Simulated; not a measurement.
```yaml
crystal:
  periodic: [false, false, false]
  atoms:
    - {symbol: C, position_ang: [0.512271, 1.745252, -0.074478]}
    - {symbol: Sn, position_ang: [-0.834802, 0.073265, 0.049172]}
    - {symbol: Al, position_ang: [0.420289, -2.266876, 0.033411]}
    - {symbol: F, position_ang: [-0.526816, -3.621435, 0.089560]}
    - {symbol: H, position_ang: [1.089481, 1.694774, -0.997611]}
    - {symbol: H, position_ang: [-0.057756, 2.674170, -0.062327]}
    - {symbol: H, position_ang: [1.198005, 1.738183, 0.772645]}
    - {symbol: H, position_ang: [-1.766151, 0.252806, 1.477666]}
    - {symbol: H, position_ang: [-1.934363, 0.184071, -1.261651]}
    - {symbol: H, position_ang: [1.982843, -2.525511, -0.023288]}
basis:
  gaussian: {orbitals: def2-TZVP}
total_charge: -1
magnetization: {spin_polarized: true, initial_magnetization: 1}
hamiltonian: {xc: {name: revPBE0}}
accuracy: high
scf: {lower_state_search: light}
```

```sh
$ dft run in.yaml --threads 4 --pin off --events-out ev --progress --plain --max-ram 10444MiB
```

It prints (some lines left out):

```
Functional definition: revPBE0
3489 factors; integrals over basis functions are off by at most 2.2e-8 eV
mean field evaluation 1: about -16278.7614 eV, gradient 2.6e1 eV
mean field evaluation 2: about -16277.1041 eV, gradient 3.1e1 eV
mean field evaluation 4: about -16282.0286 eV, gradient 1.1e0 eV
mean field evaluation 8: about -16282.0710 eV, gradient 4.8e-2 eV
mean field evaluation 16: about -16282.0710 eV, gradient 6.1e-4 eV
mean field -16282.07098590 eV, -598.3550723478 hartree, gradient 4.1e-8 eV, S^2 0.758539; 2 other end points of the search recorded, 0 dependent functions left out
reference -16282.07099081 eV, -598.3550725283 hartree; 29, 28 occupied and 156, 157 virtual orbitals, 3489 factors
Total energy: -16282.07099081 eV, -598.3550725283 hartree
```

Hardware: 4 threads of an Intel Xeon Platinum 8488C on a shared host. Wall time 11 s, peak host memory 1.3 GiB.
